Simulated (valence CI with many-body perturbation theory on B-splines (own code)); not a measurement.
## Which ion has this spectrum?

A relativistic CI+MBPT calculation for an atom or ion with 7 electrons gives these levels (eV):

```csv
J,Parity,E,g
3/2,odd,0,1.29
3/2,odd,3348,1.42
5/2,odd,3370,1.14
1/2,odd,3443,0.59
5/2,even,3820,1.42
1/2,even,3959,1.95
3/2,even,3960,1.15
3/2,odd,6804,1.27
3/2,even,7208,1.58
5/2,even,7251,1.27
1/2,even,7345,1.32
3/2,even,7349,0.98
3/2,odd,7870,1.28
1/2,even,10723,1.89
```

The energies are calculated, and their last digits are not significant.

Task: Which is it?
A. Ac82+
B. U85+
C. Ra81+
D. Th83+

Result: A. Ac82+, ground level (2s^2 2p1/2^2 2p3/2) J=3/2.

Timing: the calculation behind this needed 2.4 min on one thread of Arm Neoverse V1. The host was shared with other jobs.
